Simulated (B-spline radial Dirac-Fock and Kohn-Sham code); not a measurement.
Ac: non-radiative channels of the 1s vacancy

System: neutral actinium in the configuration 1s2 2s2 2p6 3s2 3p6 3d10 4s2 4p6 4d10 4f14 5s2 5p6 5d10 6s2 6p6 6d1 7s2.

Calculated with an atomic code on a B-spline grid, using independent-particle rates on relativistic LDA orbitals of the hole state (multipoles up to L = 3, Coulomb Auger matrix elements, transition energies from Dirac-Fock). Kinetic energies are configuration averages from the vacuum level; the two-hole energies are estimated from single-hole states. The rates lack the Breit term, which in heavy atoms raises K-L1L1 and K-L1L2.

```tsv
transition	kinetic energy (eV)	width (meV)	share (%)
K-L1L1	66745.9	185	9.5
K-L1L2	67521.5	287	14.7
K-L1L3	70766.0	173	8.9
K-L2L3	71475.0	385	19.8
K-L3L3	74713.8	129	6.6
K-L1M1	81771.9	75.5	3.9
K-L1M2	82101.6	66.7	3.4
K-L2M3	83620.7	78.9	4.0
K-L3M2	86081.8	68.8	3.5
K-L3M3	86841.4	53.5	2.7
```

The listed channels hold 77 % of the non-radiative rate. Summed by principal shells, of 1.95 eV in all: KLL 60.6 %, KLM 26.2 %, KLN 6.7 %, KMM 2.7 %, KLO 1.5 %, KMN 1.4 %.
